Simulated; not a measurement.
Species: Ac II. Configuration: [Rn] 7s1 6d1 (not the ground configuration).

Method: Dirac Kohn-Sham, LDA (Slater exchange, Perdew-Wang correlation), spin-unpolarised, spherical densities, finite nucleus; open shells fill j = l - 1/2 first; Fermi nuclear charge, rms radius 5.6697 fm; computed with a radial shooting solver on a logarithmic mesh with Libxc functionals.

Energy parts (eV):
part                       energy
total                  -700968.24
kinetic                 842895.48
electron-nucleus      -1795042.20
Hartree                 263069.01
exchange-correlation    -11890.53

Orbitals (lengths in bohr, moments of r in powers of bohr; r(max) is where P^2 peaks; r(90%) holds 90 % of the orbital's charge):
\begin{tabular}{lrrrrrr}
orbital & occ. & eigenvalue (eV) & <r^2> & <1/r> & r(max) & r(90%) \\ \hline
1s1/2 & 2 & -106683.0 & 0.0002878 & 115.5 & 0.008624 & 0.0265 \\
2s1/2 & 2 & -19681.89 & 0.004262 & 29.01 & 0.05108 & 0.0939 \\
2p1/2 & 2 & -18979.48 & 0.002953 & 28.99 & 0.03672 & 0.0815 \\
2p3/2 & 4 & -15733.39 & 0.004122 & 21.93 & 0.04528 & 0.0945 \\
3s1/2 & 2 & -4911.052 & 0.02756 & 10.59 & 0.1440 & 0.228 \\
3p1/2 & 2 & -4587.614 & 0.02481 & 10.51 & 0.1334 & 0.220 \\
3p3/2 & 4 & -3846.577 & 0.03100 & 8.645 & 0.1505 & 0.245 \\
3d3/2 & 4 & -3319.958 & 0.02336 & 8.551 & 0.1160 & 0.219 \\
3d5/2 & 6 & -3166.919 & 0.02501 & 8.162 & 0.1206 & 0.226 \\
4s1/2 & 2 & -1223.240 & 0.1290 & 4.533 & 0.3211 & 0.484 \\
4p1/2 & 2 & -1078.399 & 0.1291 & 4.428 & 0.3172 & 0.488 \\
4p3/2 & 4 & -888.3107 & 0.1578 & 3.782 & 0.3510 & 0.539 \\
4d3/2 & 4 & -653.5582 & 0.1589 & 3.600 & 0.3394 & 0.551 \\
4d5/2 & 6 & -618.3011 & 0.1682 & 3.463 & 0.3492 & 0.566 \\
4f5/2 & 6 & -310.3375 & 0.1666 & 3.180 & 0.2995 & 0.587 \\
4f7/2 & 8 & -301.4562 & 0.1714 & 3.129 & 0.3039 & 0.595 \\
5s1/2 & 2 & -267.0480 & 0.5714 & 1.984 & 0.6748 & 1.01 \\
5p1/2 & 2 & -212.2675 & 0.6277 & 1.872 & 0.6970 & 1.07 \\
5p3/2 & 4 & -169.3303 & 0.7703 & 1.635 & 0.7699 & 1.18 \\
5d3/2 & 4 & -89.1756 & 1.016 & 1.404 & 0.8442 & 1.38 \\
5d5/2 & 6 & -82.9694 & 1.082 & 1.353 & 0.8691 & 1.43 \\
6s1/2 & 2 & -46.2291 & 2.863 & 0.8270 & 1.463 & 2.28 \\
6p1/2 & 2 & -30.9760 & 3.658 & 0.7266 & 1.609 & 2.60 \\
6p3/2 & 4 & -24.1592 & 4.691 & 0.6309 & 1.807 & 2.95 \\
6d3/2 & 1 & -7.8359 & 11.33 & 0.4065 & 2.534 & 4.75 \\
6d5/2 & 0 & -7.3776 & 12.30 & 0.3888 & 2.642 & 4.95 \\
7s1/2 & 1 & -8.8552 & 17.79 & 0.3153 & 3.578 & 5.71 \\
7p1/2 & 0 & -5.8802 & 26.05 & 0.2590 & 4.305 & 6.93 \\
7p3/2 & 0 & -5.0403 & 32.03 & 0.2328 & 4.821 & 7.66 \\
7d3/2 & 0 & -2.0418 & 84.95 & 0.1501 & 7.720 & 12.7 \\
7d5/2 & 0 & -1.9681 & 90.29 & 0.1460 & 7.969 & 13.1 \\
\end{tabular}

The highest occupied level is 6d3/2 at -7.836 eV. Summed over all electrons, <r^2> = 82.63 bohr^2, which gives a Langevin (diamagnetic) susceptibility term of -65.4 x 10^-6 cm^3/mol.

Run on one thread of a shared host, so times are rough (Arm Neoverse V2): 0.19 s of CPU time, 0.19 s wall, 14 iterations on 2398 mesh points.
